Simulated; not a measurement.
Two isomers of C2H6AlI: A = `C[CH2][AlH][I]`, B = `[AlH2][CH2]CI`.

Calculated with an electronic-structure code (gas phase, PBE0-D4/def2-TZVP geometries, no zero-point term in ΔE). CCSD(T)/CBS adds triple-zeta CCSD(T) − MP2 to the extrapolated MP2 energy (def2 sets, frozen cores). DFT in def2-TZVPP. B3LYP here is the variant with VWN-RPA as its local correlation; programs differ in this. Elements past krypton have def2 core potentials. For I outer-core shells are correlated without core-valence functions, which leaves a few kJ/mol of doubt a bond. Each species was taken in one conformer, which may not be the lowest.

Which isomer does CCSD(T)/CBS put lower? Give the gap. (Estimate.)

The program gave: A, by 200.2 kJ/mol.

Give E(B) − E(A) in kJ/mol with B3LYP, B2PLYP, HF/def2-TZVPP, MP2/def2-TZVPP, CCSD/def2-TZVPP, PBE0-D4, ωB97M-V. (Estimate.)

The program gave: B3LYP 196.7, B2PLYP 199.5, HF/def2-TZVPP 212.9, MP2/def2-TZVPP 203.6, CCSD/def2-TZVPP 202.0, PBE0-D4 203.5, ωB97M-V 203.2. None reverses the order clearly.

Largest T1 diagnostic: 0.009.

In def2-TZVPP, CCSD(T) changes the Hartree–Fock value by −13.9 kJ/mol (the triples alone add −3.0 kJ/mol) and MP2 changes it by −9.3 kJ/mol. From PBE to PBE0 (25 % exact exchange), in def2-TZVPP and without D4, E(B) − E(A) moves by +9.0 kJ/mol.

Wall times of runs on species here (10 atoms): PBE0-D4/def2-TZVPP single point (2 runs), 3.2 s each; wB97M-V/def2-TZVPP single point (2 runs), 13 s each; PBE0-D4/def2-TZVP relaxation (2 runs), 20 to 40 s each; CCSD(T)/def2-TZVPP single point (2 runs), 3 min each. They ran on 4 threads of Arm Neoverse V1. The hosts were shared, so the times are rough. The program was a development build.
